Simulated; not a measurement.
Species: the molybdenum ion Mo2+. Configuration: [Kr] 4d4. All-electron calculation, scalar-relativistic Kohn-Sham, BLYP, spin-polarised, spherical densities, point nucleus; open shells are filled with parallel spins first (spin-orbit coupling, left out, can overturn this in heavy ions). Program: a radial shooting solver on a logarithmic mesh with Libxc functionals.

Radial electron density D(r) = 4 pi r^2 rho(r):

r (bohr)  D(r) (e/bohr)  spin D(r)
0.003086          5.957  -0.000183
0.00405           9.218  -0.000283
0.005316          13.91  -0.000425
0.006978          20.30  -0.000618
0.009159          28.38  -0.000860
0.01202           37.52   -0.00113
0.01578           46.17   -0.00141
0.02071           51.96   -0.00166
0.02719           52.80   -0.00190
0.03569           49.02   -0.00214
0.04684           45.12   -0.00174
0.06148           47.70    0.00297
0.0807            57.85     0.0238
0.1059            65.62     0.0854
0.139             59.40      0.216
0.1825            45.01      0.407
0.2395            41.75      0.557
0.3144            49.30      0.491
0.4127            44.96      0.181
0.5417            25.89    -0.0122
0.711             12.88      0.450
0.9333            11.50       1.61
1.225             10.36       2.56
1.608             6.013       2.42
2.111             2.379       1.49
2.77             0.7063      0.595
3.636            0.1466      0.141
4.773           0.01692     0.0168
6.265         0.0008297   0.000829

D(r) has 4 maxima, at r = 0.0247, 0.109, 0.341, 0.995 bohr, and minima at 0.0495, 0.219, 0.848 bohr, inside which lie 2.03, 11.08, 29.33 electrons.

Timing: the calculation behind this took 0.18 s on one thread of Arm Neoverse V2. The host was shared with other jobs.
